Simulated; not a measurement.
Isolated molecules relaxed with PBE0-D4/def2-TZVP; ΔE leaves out vibrations. CCSD(T)/CBS is the MP2 limit (def2-TZVPP, def2-QZVPP) plus CCSD(T) − MP2 in def2-TZVPP, frozen cores. DFT in def2-TZVPP. B3LYP here is the variant with VWN-RPA as its local correlation; programs differ in this. For Ga, Ge outer-core shells are correlated without core-valence functions, which leaves a few kJ/mol of doubt a bond. Scalar relativity is left out up to krypton. Each species was taken in one conformer, which may not be the lowest.

Reaction (substitution at a C–Ge bond): `C[CH](C)[GeH3]` + `[OH][GaH][Cl]` → `CC(C)[O][GaH][Cl]` + GeH₄

CCSD(T)/CBS gives +53.0 kJ/mol.

Question: Another level gave +45.6 kJ/mol. Which?
A. MP2/def2-TZVPP
B. ωB97M-V/def2-TZVPP
C. SCS-MP2/def2-TZVPP
D. B3LYP-D4/def2-TZVPP

Answer: B. ωB97M-V 45.6, B3LYP-D4 39.4, SCS-MP2/def2-TZVPP 52.5, MP2/def2-TZVPP 57.6 kJ/mol.

Largest T1 diagnostic among the species: 0.013.

In def2-TZVPP, CCSD(T) changes the Hartree–Fock value by +9.0 kJ/mol (the triples alone add −0.6 kJ/mol) and MP2 changes it by +18.1 kJ/mol. The D4 term adds −5.5 kJ/mol with B3LYP and −3.4 kJ/mol with PBE0; it sums over pairs of atoms, weighted by their polarisabilities, and B3LYP, whose exchange is more repulsive, gets the larger term.

CCSD(T)/CBS has its own doubt, a few kJ/mol and more with outer-core shells, so smaller differences from it don't rank the levels.

Wall-clock times of runs on species here (5 to 14 atoms): B97M-V/def2-TZVPP single point (3 runs), 2.3 to 25 s each; PBE0-D4/def2-TZVP vibrational analysis (3 runs), 17 s to 12 min each. They ran on 2 threads (processor not recorded). The program was a development build.
